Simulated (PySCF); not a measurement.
From one molecule to another.

First species: trans-2,3-dimethylthiirane, C4H8S.
Atom-mapped SMILES: `[CH3:1][C@@H:2]1[S:3][C@H:4]1[CH3:5]` (hydrogens: H6, H7, H8 on C1; H9 on C2; H10 on C4; H11, H12, H13 on C5)

Second species: C7H13PS.
InChI=1S/C7H13PS/c1-6(2)7-4-8(7)5-9-3/h4,6H,5H2,1-3H3

Levels: PBE0/pcSseg-1 for dipole moment, HOMO energy, LUMO energy and HOMO–LUMO gap; GFN2-xTB for rotational constant A and rotational constant C. Geometries: GFN2-xTB. All species are isolated and taken at one optimised geometry, non-relativistic unless stated. Electronic properties by PySCF.

Dipoles, sizes and rotational constants follow the conformer. The torsions of the flexible species, by atom-mapped SMILES:
- `[CH3:1][S:2][CH2:3][P:4]1[CH:5]=[C:6]1[CH:7]([CH3:8])[CH3:9]`: C1–S2–C3–P4 66°, S2–C3–P4–C5 31°, C5–C6–C7–C8 -8°

```tsv
property	column X	column Y
dipole moment	0.85 D	2.25 D
HOMO energy	-6.03 eV	-6.39 eV
LUMO energy	0.05 eV	0.52 eV
HOMO–LUMO gap	6.08 eV	6.91 eV
rotational constant A	2.366 GHz	5.513 GHz
rotational constant C	0.561 GHz	2.398 GHz
```

(1) Which column belongs to which species?

(2) How does each property change from the first species to the second?

Answers

(1) Column X is the second species and column Y the first. The first has 13 atoms and 48 electrons, the second 22 and 86.

(2) dipole moment -1.40 D; HOMO energy +0.36 eV; LUMO energy -0.47 eV; HOMO–LUMO gap -0.83 eV; rotational constant A -3.147 GHz; rotational constant C -1.837 GHz.

On the first: The dipole equals about 7.5 × 10⁻³⁰ C·m (1 D = 3.33564 × 10⁻³⁰ C·m). A dipole of 2.25 D is allowed in C2, and pure rotational transitions are dipole-allowed.

On the second: The dipole matches unit charges of opposite sign 0.18 Å apart (1 e·Å = 4.8032 D).

Timing: of two timed runs behind this (PBE0/pcSseg-1 NMR shielding; inputs of 13 to 22 atoms), the shorter needed 11 s of wall time and the longer 2.7 min, on one thread (processor not recorded).
